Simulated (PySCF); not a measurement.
Highest occupied level (eV) of eight silicon and germanium compounds: PBE beside PBE0, computed with PySCF for isolated molecules in the bases named; differences from unrounded values. The eight are the first of their class met in an unordered collection, after screening for sound electronic states; none was chosen by its value. Each molecule has one DFT geometry for both levels.

| molecule | basis | PBE0 | PBE | difference |
|---|---|---|---|---|
| C₂H₇NOSi₂, SMILES N[Si@]1(O)C=C[SiH2]1 | def2-TZVP | -6.90 | -5.68 | 1.22 |
| C2H9NSi3, SMILES [SiH3][Si@H]1CN=C[SiH2]1 | def2-TZVP | -6.68 | -5.48 | 1.20 |
| Si(F)(OH)(NH2)2 (FH₅N₂OSi), SMILES N[Si](N)(O)F | def2-TZVP | -7.70 | -6.16 | 1.54 |
| C2H6F2OSi, SMILES [SiH](F)(COC)F | def2-TZVP | -7.99 | -6.37 | 1.62 |
| C3H5FOSi, SMILES C#C[Si@H](F)CO | def2-TZVP | -7.76 | -6.25 | 1.51 |
| CH8FN3Si, SMILES N[Si](N)(N)CF | def2-TZVP | -7.12 | -5.65 | 1.47 |
| CH3Cl3SSi, SMILES [Si](Cl)(Cl)(SC)Cl | def2-TZVP | -7.65 | -6.40 | 1.25 |
| C2H7FSi2, SMILES F[SiH2]/C=C\[SiH3] | def2-TZVP | -8.12 | -7.00 | 1.11 |

PBE lies below PBE0 in 0 and above it in 8 of the eight; the mean signed difference is 1.36 and the largest 1.62 eV.
